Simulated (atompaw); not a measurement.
**Building the PAW (atompaw) potential for Si (Z = 14) (PBE, scalar-relativistic).**

The input file (atompaw 4.2.0.5):

```
Si 14
GGA-PBE scalarrelativistic loggrid 1500 logderivrange -3 5 201
3 3 0 0 0 0
3 1 2
0 0 0
c
c
v
c
v
1
2.40 2.05 1.90 2.15
y
1.15
n
y
1.2
n
bloechl sinc
2 -0.5 troulliermartins
PWSCFOUT
UPFDX 0.0125d0 UPFXMIN -7.d0 UPFZMESH 14.d0
END
```

Command:

```bash
atompaw < Si.input > Si.log
```

Resulting log (summary file):

```
[... start of the log left out ...]
 Completed calculations for Si (SC)

 Exchange-correlation type: GGA, Perdew-Burke-Ernzerhof

 Radial integration grid is logarithmic
 r0 =   5.6515946E-04 h =   7.9122324E-03   n =      1500 rmax =   8.0000000E+01

 Scalar relativistic calculation

 SCatom converged in   1 iterations
   nz     =  14.00
   delta  =       1.698419930797E-18

 Valence Electron Orbital energies:
  n  l      occupancy      energy
   3  0      2.0000000E+00 -7.9472925E-01
   3  1      2.0000000E+00 -2.9996295E-01

 Total energy
   Total                    :     -579.67368138938764
   Valence                  :      -46.32758577969085

 PAW parameters:
       lmax =            1
         rc =    2.4029077890855985
        irc =         1057
   rc_shape =    2.0511376878983740
    rc_vloc =    1.9101163967929535
    rc_core =    2.1508879955750801

iter nodes cp cpmin cpmax 999 1 1.1144077E+01 -1.0000000E+02 1.1693424E+01
iter nodes del 999 1 0.99750772222434736
bsolv iter cp 1000 11.024992217246076
iter nodes cp cpmin cpmax 1000 1 1.1024992E+01 -1.0000000E+02 1.1693424E+01
iter nodes del 1000 1 1.3011702447276736
terminating projector 1000
```

The run stopped because the iteration for the Blöchl projector did not settle.

The run took about 2.1 s on one core of a shared server CPU.
